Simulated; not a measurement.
Reactions of C3H7NS (`CNCC=S`).

Isolated molecules relaxed with PBE0-D4/def2-TZVP; ΔE leaves out vibrations. CCSD(T)/CBS is the MP2 limit (def2-TZVPP, def2-QZVPP) plus CCSD(T) − MP2 in def2-TZVPP, frozen cores. This one scheme is used for every species. DFT in def2-TZVPP. Elements past krypton have def2 core potentials. For Te outer-core shells are correlated without core-valence functions, which leaves a few kJ/mol of doubt a bond. Each species was taken in one conformer, which may not be the lowest.

| reaction | ωB97M-V (kJ/mol) |
| --- | --- |
| `CNCC=S` + CH₃OH → `COC=S` + dimethylamine | -12 |
| `CNCC=S` + H₂ → `CC=S` + CH₃NH₂ | -83 |
| `CNCC=S` + H₂Te → `CNC[TeH]` + `C=S` | 29 |
| `CNCC=S` + CH₃OH → `CNCOC` + `C=S` | 28 |

Problem. Give the CCSD(T)/CBS values in the same order. (Estimate.)

Solution. Computed: -4, -83, 19, 32 kJ/mol.

Largest T1 diagnostic: 0.017, for `COC=S`.

Wall times of runs on species here: PBE0-D4/def2-TZVP vibrational analysis (10 runs), 0.15 s to 2.6 min each. They ran on 2 to 4 threads of various Arm Neoverse and Intel Xeon processors (where recorded). Some shared hosts; development build.
